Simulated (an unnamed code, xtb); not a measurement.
One start relaxed at several levels (xtb for GFN2-xTB, else the unnamed code in def2-TZVP; the unnamed code runs restricted): C2H8Ge2 (intended: SMILES C=[CH][GeH2][GeH3]), H10 moved onto C2.

```xyz
12

C      0.7238    -1.5743     1.4178
C      0.8108    -0.6100     0.5029
Ge    -0.7063     0.5006     0.1002
Ge    -0.1006     2.0841    -1.5885
H      1.5864    -2.1950     1.6369
H     -0.2041    -1.7510     1.9525
H      1.7445    -0.4441    -0.0245
H     -1.8715    -0.3834    -0.4127
H     -1.1494     1.2530     1.3807
H      0.1415    -1.1890    -0.1837
H     -1.3211     2.9817    -1.9162
H      0.3459     1.3273    -2.8654
```
Charge 0, spin multiplicity 1.

Bonds are judged by distance (1.2 times the sum of covalent radii, 1.32 for bridging hydrogen, 1.5 where pieces are held stiffly; atoms across a flat four-ring of two O, N, S or halogen bridges, and doubly bridged s-block atoms, are not joined).

```json
[
 {"level": "GFN2-xTB", "first stationary point": "minimum", "lowering from it (kcal/mol)": "0.0", "final structure": "complex of C2H4 + Ge2H4 (closest contact C···Ge 2.6 Å), C=C.[GeH2]=[GeH2]", "point group": "C1", "C–C bonds (Å)": "1.334", "Ge–Ge bonds (Å)": "2.514", "C–H bonds (Å)": "1.077 to 1.080", "lowest mode (cm⁻¹)": "26", "rough cost (core-s, shared machine)": "-"},
 {"level": "PBE", "first stationary point": "minimum", "lowering from it (kcal/mol)": "0.0", "final structure": "complex of C2H4 + Ge2H4 (closest contact C···Ge 2.7 Å)", "point group": "C1", "C–C bonds (Å)": "1.346", "Ge–Ge bonds (Å)": "2.426", "C–H bonds (Å)": "1.091 to 1.092", "lowest mode (cm⁻¹)": "30", "rough cost (core-s, shared machine)": "700"},
 {"level": "PBE0", "first stationary point": "very flat minimum (lowest mode 17 cm⁻¹; its symmetry is not resolved)", "lowering from it (kcal/mol)": "0.0", "final structure": "…", "point group": "C1", "C–C bonds (Å)": "…", "Ge–Ge bonds (Å)": "…", "C–H bonds (Å)": "…", "lowest mode (cm⁻¹)": "17", "rough cost (core-s, shared machine)": "1000"}
]
```

Q: Estimate the withheld PBE0 entries.

A: 
- PBE0, final structure: complex of C2H4 + Ge2H4 (closest contact C···Ge 2.8 Å)
- PBE0, C–C bonds (Å): 1.332
- PBE0, Ge–Ge bonds (Å): 2.392
- PBE0, C–H bonds (Å): 1.084 to 1.085

GFN2-xTB: Another start of this set ends 3.05 kcal/mol lower at this level (the intended structure, SMILES C=[CH][GeH2][GeH3]; C1).
PBE: Another start of this set ends 27.1 kcal/mol lower at this level (the intended structure, SMILES C=[CH][GeH2][GeH3]; C1).
PBE0: Another start of this set ends 32.4 kcal/mol lower at this level (the intended structure, SMILES C=[CH][GeH2][GeH3]; C1).
